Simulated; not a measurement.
Values are calculated unless marked as measured or tabulated.
Sc3+, 18 electrons, occupied as [Ne] 3s1 3p6 3d1 (not the ground configuration).

Level of theory: non-relativistic Kohn-Sham, Wu-Cohen GGA, spin-polarised, spherical densities, point nucleus; open shells are filled with parallel spins first (a radial shooting solver on a logarithmic mesh with Libxc functionals).

Energy parts (hartree):
| part | energy |
|---|---|
| total | -756.49666 |
| kinetic | 755.83802 |
| electron-nucleus | -1769.17518 |
| Hartree | 294.20563 |
| exchange-correlation | -37.36514 |

Orbitals (lengths in bohr, moments of r in powers of bohr):
orbital  occ.  eigenvalue (hartree)      <r^4>
1s up       1             -161.9484  0.0001356
1s down     1             -161.9326  0.0001356
2s up       1             -18.58636    0.03548
2s down     1             -18.55676    0.03532
2p up       3             -15.59610    0.02856
2p down     3             -15.56960    0.02838
3s up       1              -3.25296      2.581
3s down     0              -3.15339      2.648
3p up       3              -2.47197      3.566
3p down     3              -2.37715      3.714
3d up       1              -1.27996      8.899
3d down     0              -1.19773      10.02
4s up       0              -0.93901      99.46
4s down     0              -0.90506      103.2
4p up       0              -0.75109      161.2

The highest occupied level is 3d up at -34.830 eV. The configuration is held as typed, so some empty levels lie below it. The spin density at the nucleus is 33.68 e/bohr^3 (1s 0.29, 2s -0.21, 3s 33.60), a Fermi contact field of 1.77e+03 T. Virial ratio -V/T = 2.00087.

The run behind this took 0.14 s on one thread (processor not recorded).
